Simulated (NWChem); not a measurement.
```
              SMILES  formula  geometry optimised at
-  -----------------  -------  ---------------------
A    [CH3][SbH][CH3]   C2H7Sb          PBE0/def2-SVP
B      [NH2][Cd][SH]   CdNH3S          PBE0/def2-SVP
C  [OH][In]([OH])[I]  InH2O2I          PBE0/def2-SVP
D        [BiH2][CH3]    CH5Bi    PBE-D3(BJ)/def2-SVP
```

Question: Rank by dipole moment, lowest first, as NWChem gives it at M06-2X/def2-SVP; def2 core potentials past Kr. Flexible species stand in one conformer each, which need not be the lowest.

Answer: A (0.64 D), D (1.08 D), C (1.48 D), B (2.54 D)
